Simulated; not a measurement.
Reactions of `B[Si](O)(F)[SiH3]`.

Computed with an electronic-structure code on PBE0-D4/def2-TZVP structures; ΔE is electronic, products minus reactants. CBS: MP2 limit from def2 TZ/QZ plus the TZ coupled-cluster correction, frozen cores. This one scheme is used for every species. Functionals use def2-TZVPP. B3LYP here is the variant with VWN-RPA as its local correlation; programs differ in this. Each species was taken in one conformer, which may not be the lowest. Close contacts that the SMILES don't draw, and that count in the energies: Cl···B 2.33 Å in `B[Si](O)([SiH3])Cl`.

| reaction | CCSD(T)/CBS(def2) (kcal/mol) |
| --- | --- |
| `B[Si](O)(F)[SiH3]` + H₂O → `O[Si](O)(F)[SiH3]` + BH₃ | -34.4 |
| `B[Si](O)(F)[SiH3]` + H–F → `B[Si](O)(F)F` + SiH₄ | ? |
| `B[Si](O)(F)[SiH3]` + CH₃OH → `B[Si](O)(F)OC` + SiH₄ | -32.4 |
| `B[Si](O)(F)[SiH3]` + CH₄ → `B[Si](C)(F)[SiH3]` + H₂O | 23.5 |
| `B[Si](O)(F)[SiH3]` + `C=N` → `N=C[Si](O)(F)[SiH3]` + BH₃ | -6.8 |
| `B[Si](O)(F)[SiH3]` → `OB[SiH2][SiH2]F` | ? |
| `B[Si](O)(F)[SiH3]` + `OC(O)(O)O` → `OC(O)(O)O[SiH3]` + `B[SiH](O)F` | -21.3 |
| `B[Si](O)(F)[SiH3]` + `F[SiH2]C[SiH3]` → `B[SiH2]C[SiH3]` + `O[Si](F)(F)[SiH3]` | -7.5 |
| `B[Si](O)(F)[SiH3]` + HCl → `B[Si](O)([SiH3])Cl` + H–F | ? |
| `B[Si](O)(F)[SiH3]` + `CO[SiH2]N` → `B[Si](O)(F)OC` + `N[SiH2][SiH3]` | -4.3 |

(1) Fill in the missing values. (An estimate is asked.)

Largest T1 diagnostic: 0.014, for `OB[SiH2][SiH2]F`.

Answers

(1) The program gave: `B[Si](O)(F)[SiH3]` + H–F → `B[Si](O)(F)F` + SiH₄: -41.7 kcal/mol; `B[Si](O)(F)[SiH3]` → `OB[SiH2][SiH2]F`: -12.1 kcal/mol; `B[Si](O)(F)[SiH3]` + HCl → `B[Si](O)([SiH3])Cl` + H–F: +9.7 kcal/mol.

Wall times of runs on species here (2 to 13 atoms): PBE0-D4/def2-TZVPP single point (24 runs), 0.15 to 7.5 s each on 2 to 4 threads, plus one NVIDIA H100 GPU for one of the runs; CCSD(T)/def2-TZVPP single point (24 runs), 0.25 s to 5.5 min each on 2 to 4 threads, plus one NVIDIA H100 GPU for 4 of the runs. They ran on various AMD EPYC and Arm Neoverse processors (where recorded). Some hosts and some GPUs were shared, and the program was a development build.
